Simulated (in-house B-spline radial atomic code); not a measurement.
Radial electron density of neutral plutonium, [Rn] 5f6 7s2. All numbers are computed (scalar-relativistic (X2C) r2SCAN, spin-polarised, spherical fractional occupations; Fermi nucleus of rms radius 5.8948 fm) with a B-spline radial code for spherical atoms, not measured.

One-electron X2C: radii and densities carry no picture-change correction, so inner-shell <1/r> comes out high (for 1s by about 2 % at Z = 33, 5 % at 54, 10 % at 75, 30 % at 118) and <r> low.

Columns: r (bohr), 4πr²n(r) (electrons per bohr), bar.

```
0.000213    7.215 ##
 0.00027    9.679 ##
0.000343    12.89 ###
0.000435       17 ####
0.000552    22.26 #####
  0.0007    28.91 #######
0.000888    37.24 #########
 0.00113    47.64 ###########
 0.00143    59.86 ##############
 0.00182    74.49 ##################
  0.0023    90.37 #####################
 0.00292    107.4 #########################
 0.00371      124 #############################
 0.00471    137.6 #################################
 0.00597    145.8 ##################################
 0.00758    146.6 ###################################
 0.00962    139.5 #################################
  0.0122      128 ##############################
  0.0155    119.5 ############################
  0.0197    123.7 #############################
  0.0249      144 ##################################
  0.0317    172.4 #########################################
  0.0402    186.3 ############################################
   0.051    172.6 #########################################
  0.0647      149 ###################################
  0.0821    151.1 ####################################
   0.104    175.4 #########################################
   0.132    170.3 ########################################
   0.168    126.7 ##############################
   0.213    111.4 ##########################
    0.27    129.7 ###############################
   0.343    112.1 ##########################
   0.435    65.37 ###############
   0.552    44.13 ##########
   0.701    39.86 #########
   0.889    28.68 #######
    1.13    17.79 ####
    1.43     12.1 ###
    1.82    7.369 ##
    2.31    3.473 #
    2.93    1.486 
    3.71   0.8253 
    4.71   0.4952 
    5.98   0.2197 
    7.59  0.05904 
    9.63 0.008771 
    12.2 0.0006661 
    15.5 2.135e-05
```

On this grid the curve has 4 maxima, near 0.00758, 0.0402, 0.104, 0.27 bohr.

The 7s down radial function P(r) = rR(r), positive near the nucleus:

| r (bohr) | P |
| --- | --- |
| 0.000213 | 0.0114 |
| 0.000343 | 0.01522 |
| 0.000552 | 0.01994 |
| 0.000888 | 0.02564 |
| 0.00143 | 0.03216 |
| 0.0023 | 0.03867 |
| 0.00371 | 0.04318 |
| 0.00597 | 0.04162 |
| 0.00962 | 0.0279 |
| 0.0155 | -0.002814 |
| 0.0249 | -0.04202 |
| 0.0402 | -0.05237 |
| 0.0647 | 0.01037 |
| 0.104 | 0.07673 |
| 0.168 | -0.02253 |
| 0.27 | -0.09462 |
| 0.435 | 0.1164 |
| 0.701 | 0.03079 |
| 1.13 | -0.2379 |
| 1.82 | 0.05065 |
| 2.93 | 0.4665 |
| 4.71 | 0.4832 |
| 7.59 | 0.1889 |
| 12.2 | 0.02216 |

The run behind this needed 0.63 s on one thread (processor not recorded).
